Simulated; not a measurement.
Geometry (Å), basis def2-SVP:
```xyz
4

B      0.00000     0.00000    -0.73477
N      0.00000     0.00000     0.57007
H      0.00000     0.00000    -1.90320
H      0.00000     0.00000     1.58655
```

Output of a run of the program:

```
WARN dft: RAYON_NUM_THREADS=1 ignored (pool sized by the plan → 1); use --threads N
Functional definition: HF
integrals: 0.01 GiB planned
392 factors; integrals over basis functions are off by at most 1.1e-3 eV
mean field: 0.06 GiB planned
mean field evaluation 1: about -2171.1913 eV, gradient 2.4e1 eV
mean field evaluation 2: about -2171.1919 eV, gradient 2.4e1 eV
mean field evaluation 4: about -2173.8696 eV, gradient 1.4e0 eV
mean field evaluation 8: about -2173.8926 eV, gradient 7.0e-3 eV
mean field evaluation 16: about -2173.8900 eV, gradient 2.4e-1 eV
mean field evaluation 32: about -2173.8694 eV, gradient 6.7e-1 eV
mean field -2173.89255715 eV, -79.8890779580 hartree, gradient 9.0e-6 eV, S^2 0.762244; 2 other end points of the search recorded, 0 dependent functions left out
2 core orbitals not correlated
reference -2173.89255715 eV, -79.8890779580 hartree; 5, 4 occupied and 31, 32 virtual orbitals, 392 factors
second order -5.13769352 eV of doubles, -0.00000000 eV of singles
coupled cluster: 0.08 GiB planned
cycle   1  -5.59714834 eV  change   -4.6e-1 eV  update   6.0e-2
cycle   2  -5.79253423 eV  change   -2.0e-1 eV  update   2.1e-2
cycle   3  -5.83693864 eV  change   -4.4e-2 eV  update   1.1e-2
cycle   4  -5.83419861 eV  change    2.7e-3 eV  update   4.2e-3
cycle   5  -5.83537584 eV  change   -1.2e-3 eV  update   1.7e-3
cycle   6  -5.83610735 eV  change   -7.3e-4 eV  update   7.3e-4
cycle   7  -5.83625409 eV  change   -1.5e-4 eV  update   2.3e-4
cycle   8  -5.83630409 eV  change   -5.0e-5 eV  update   6.7e-5
cycle   9  -5.83630390 eV  change    1.9e-7 eV  update   2.6e-5
cycle  10  -5.83631053 eV  change   -6.6e-6 eV  update   1.0e-5
perturbative correction -0.15424685 eV, -0.0056684672 hartree
Total energy: -2179.88311453 eV, -80.1092268812 hartree
```

**Question.** Write an input that produces this run.

**Answer.** This is not unique; one that fits is 
Input:
```yaml
crystal:
  periodic: [false, false, false]
  atoms:
    - {symbol: B, position_ang: [-0.00000000, -0.00000000, -0.73477070]}
    - {symbol: N, position_ang: [0.00000000, 0.00000000, 0.57007214]}
    - {symbol: H, position_ang: [-0.00000000, -0.00000000, -1.90320192]}
    - {symbol: H, position_ang: [0.00000000, 0.00000000, 1.58655045]}
basis:
  gaussian:
    orbitals: def2-SVP
total_charge: 1
magnetization: {spin_polarized: true, initial_magnetization: 1}
correlation: {method: ccsd_t, electrons: outside_noble_gas}
```
